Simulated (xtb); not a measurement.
xtb input:

```bash
xtb mol.xyz --gfn 2 --sp --chrg 0 --uhf 2
```
mol.xyz:
```
4

Au    -0.33838645    -0.10202601    -0.06364871
Cl     0.78957388     1.70476974    -1.11847560
O      0.98467404    -1.85619309     2.04511321
C      0.90539685    -1.01191440     1.28023788
```

Question: Predict the final energy.

Answer: -14.47597 Eh (GFN2-xTB).
